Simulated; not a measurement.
Consider the formal exchange of groups at the Se–C bond: `OC1([SeH])CC1` + `CO[SiH](Cl)Cl` → `CO[Si](Cl)(Cl)[SeH]` + `OC1CC1`.

Calculated with an electronic-structure code (gas phase, PBE0-D4/def2-TZVP geometries, no zero-point term in ΔE). CCSD(T)/CBS adds triple-zeta CCSD(T) − MP2 to the extrapolated MP2 energy (def2 sets, frozen cores). DFT in def2-TZVPP. B3LYP here is the variant with VWN-RPA as its local correlation; programs differ in this. For Se outer-core shells are correlated without core-valence functions, which leaves a few kJ/mol of doubt a bond. Scalar relativity is left out up to krypton. Each species was taken in one conformer, which may not be the lowest.

`OC1([SeH])CC1`:

```xyz
11

O    -0.722   -1.411   -0.471
C     0.092   -0.340   -0.147
Se    1.999   -0.664   -0.266
C    -0.352    1.042   -0.519
C    -0.446    0.557    0.906
H    -0.521   -1.677   -1.375
H     2.022   -1.671    0.805
H     0.392    1.791   -0.761
H    -1.274    1.103   -1.084
H     0.240    0.968    1.634
H    -1.430    0.302    1.278
```

`CO[SiH](Cl)Cl`:

Cartesian coordinates in Å:
```
C 1.105 0.675 0.540
O -0.303 0.533 0.537
Si -1.164 -0.493 -0.361
Cl -0.848 -0.157 -2.352
Cl -0.627 -2.427 0.026
H 1.472 0.953 -0.452
H 1.357 1.466 1.247
H 1.590 -0.253 0.856
H -2.582 -0.295 -0.040
```

`CO[Si](Cl)(Cl)[SeH]`:

Cartesian coordinates in Å:
```
C -1.177 0.629 1.078
O 0.149 0.852 0.629
Si 0.996 -0.136 -0.329
Cl 1.076 -2.029 0.443
Cl 2.883 0.607 -0.374
Se 0.016 -0.185 -2.366
H -1.216 -0.231 1.751
H -1.495 1.521 1.617
H -1.856 0.456 0.238
H 0.623 -1.483 -2.686
```

`OC1CC1`:

Cartesian coordinates in Å:
```
O 0.602 -1.365 -0.854
C 0.596 -0.276 0.014
C -0.328 0.869 -0.252
C -0.618 -0.115 0.851
H 1.058 -1.105 -1.659
H 1.557 -0.052 0.474
H -0.007 1.870 0.011
H -0.943 0.801 -1.140
H -0.502 0.201 1.880
H -1.413 -0.828 0.674
```

```csv
level,ΔE (kJ/mol)
PBE0-D4,-92.3
B3LYP,-84.7
HF/def2-TZVPP,-89.0
CCSD/CBS(def2),-90.4
```

(1) What does CCSD(T)/CBS give? (Best estimate.)

Largest T1 diagnostic among the species: 0.010.

Results:

(1) The calculation gave: -89.1 kJ/mol. The listed levels differ from it by -3.2, 4.4, 0.1, -1.3 kJ/mol.

The D4 term adds −3.4 kJ/mol with B3LYP and −2.0 kJ/mol with PBE0; it sums over pairs of atoms, weighted by their polarisabilities, and B3LYP, whose exchange is more repulsive, gets the larger term. In def2-TZVPP, CCSD(T) changes the Hartree–Fock value by +5.8 kJ/mol (the triples alone add +1.3 kJ/mol) and MP2 changes it by +4.0 kJ/mol.

CCSD(T)/CBS has its own doubt, a few kJ/mol and more with outer-core shells, so smaller differences from it don't rank the levels.

Wall times of runs on species here (9 to 11 atoms): PBE0-D4/def2-TZVPP single point (4 runs), 1.1 to 5.5 s each on 2 to 4 threads, plus one NVIDIA H100 GPU for one of the runs; PBE0-D4/def2-TZVP relaxation (4 runs), 9.5 to 66 s each on 2 to 4 threads, plus one NVIDIA H100 GPU for one of the runs; CCSD(T)/def2-TZVPP single point (4 runs), 16 s to 4.9 min each on 2 to 4 threads, plus one NVIDIA H100 GPU for one of the runs; PBE0-D4/def2-TZVP vibrational analysis (2 runs), 50 s to 2.3 min each on 4 threads. They ran on various AMD EPYC, Arm Neoverse and Intel Xeon processors. The hosts and some GPUs were shared with other jobs. The program was a development build.
